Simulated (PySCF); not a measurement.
C4H9NO2.
Atom-mapped SMILES: `[CH3:1][NH:2][C:3](=[O:4])[CH2:5][O:6][CH3:7]` (hydrogens: H8, H9, H10 on C1; H11 on N2; H12, H13 on C5; H14, H15, H16 on C7)

The same species was optimised twice, with GFN2-xTB and with PBE0-D3(BJ)/def2-SVP (PySCF), and the same property calculations (PySCF, gas phase) were run on both structures.

| coordinate | GFN2-xTB | PBE0-D3(BJ)/def2-SVP | change |
| --- | --- | --- | --- |
| C5–O6 (Å) | 1.410 | 1.399 | -0.011 |
| N2–C3 (Å) | 1.345 | 1.354 | +0.009 |
| O6–C7 (Å) | 1.409 | 1.401 | -0.008 |
| C3–C5 (Å) | 1.534 | 1.527 | -0.007 |
| C1–N2 (Å) | 1.440 | 1.436 | -0.004 |
| C3=O4 (Å) | 1.212 | 1.215 | +0.003 |
| O4–C3–C5 (°) | 122.6 | 121.4 | -1.2 |
| N2–C3–C5 (°) | 112.7 | 113.5 | +0.8 |
| C1–N2–C3 (°) | 123.5 | 122.7 | -0.8 |
| C3–C5–O6 (°) | 113.6 | 114.2 | +0.6 |
| C5–O6–C7 (°) | 113.2 | 113.5 | +0.3 |
| N2–C3–O4 (°) | 124.6 | 125.0 | +0.4 |
| C1–N2–C3–O4 (°) | 1 | 0 | -1 |
| N2–C3–C5–O6 (°) | -27 | -18 | +9 |
| C3–C5–O6–C7 (°) | -77 | -82 | -5 |

Rotational constants: A = 4252, B = 1799, C = 1466 MHz (GFN2-xTB) against A = 4288, B = 1798, C = 1434 MHz (PBE0-D3(BJ)/def2-SVP). Point groups within 0.08 Å: C1 and C1.

On the GFN2-xTB structure: isotropic polarisability (au) 65.9 [PBE0/def2-SVPD]; HOMO (eV) -7.16 [PBE0/def2-SVPD]; LUMO (eV) 0.40 [PBE0/def2-SVPD]; dipole (D) 3.15 [PBE0/def2-SVPD].

Problem. What do these properties become on the PBE0-D3(BJ)/def2-SVP structure?

Solution. 
```tsv
property	level	on GFN2-xTB	on PBE0-D3(BJ)/def2-SVP	change
isotropic polarisability (au)	PBE0/def2-SVPD	65.9	66.6	+0.7
HOMO (eV)	PBE0/def2-SVPD	-7.16	-7.17	-0.01
LUMO (eV)	PBE0/def2-SVPD	0.40	0.42	+0.02
dipole (D)	PBE0/def2-SVPD	3.15	3.29	+0.14
energy, GFN2-xTB geometry as zero (kcal/mol)	PBE0/def2-SVPD	0.0	-0.7	-0.7
```

The heavy atoms differ by 0.066 Å rms after alignment. Among bonds between heavy atoms C5–O6 changes most (-0.011 Å). Changes are differences of the printed values. Neither structure is proved a minimum here.

Conformer computed: `[CH3:1][NH:2][C:3](=[O:4])[CH2:5][O:6][CH3:7]`: C1–N2–C3–O4 0°, N2–C3–C5–O6 -18°, C3–C5–O6–C7 -82°.

Wall times with 16 atoms in the input: TDDFT PBE0/def2-SVPD (2 runs), 31 to 53 s each; PBE0-D3(BJ)/def2-SVP geometry optimisation, 56 s. They ran on one thread of Arm Neoverse V1 (where recorded). The times give a sense of scale, and aren't a controlled comparison. Some hosts were shared, so the times are rough.
